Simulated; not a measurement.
U15+, 77 electrons, occupied as [Xe] 4f14 5d9. All-electron calculation, scalar-relativistic Kohn-Sham, exchange-only LDA, spin-polarised, spherical densities, point nucleus; open shells are filled with parallel spins first (spin-orbit coupling, left out, can overturn this in heavy ions). Program: a radial shooting solver on a logarithmic mesh with Libxc functionals.

Unscreened Slater integrals over Kohn-Sham orbitals (cm^-1). They are taken over the spin-up orbitals.

\begin{tabular}{lr}
integral & value \\ \hline
F0(5d,5d) & 236390 \\
F2(5d,5d) & 126290 \\
F4(5d,5d) & 86720 \\
F0(5d,5p) & 250410 \\
F2(5d,5p) & 132220 \\
G1(5d,5p) & 165440 \\
G3(5d,5p) & 104940 \\
F0(5d,5s) & 260700 \\
G2(5d,5s) & 117290 \\
F0(5p,5p) & 268240 \\
F2(5p,5p) & 145070 \\
F0(5p,5s) & 281890 \\
G1(5p,5s) & 187240 \\
F0(5s,5s) & 298930 \\
\end{tabular}

Derived for the open shells (J is the average intra-shell exchange parameter used in DFT+U). 5d: Racah B = F2/49 - 5 F4/441 = 1594 cm^-1, C = 35 F4/441 = 6883 cm^-1, C/B = 4.32, F4/F2 = 0.687, J = (F2 + F4)/14 = 15210 cm^-1.

Cost: the run behind this took 0.44 s (wall time) on one thread (processor not recorded).
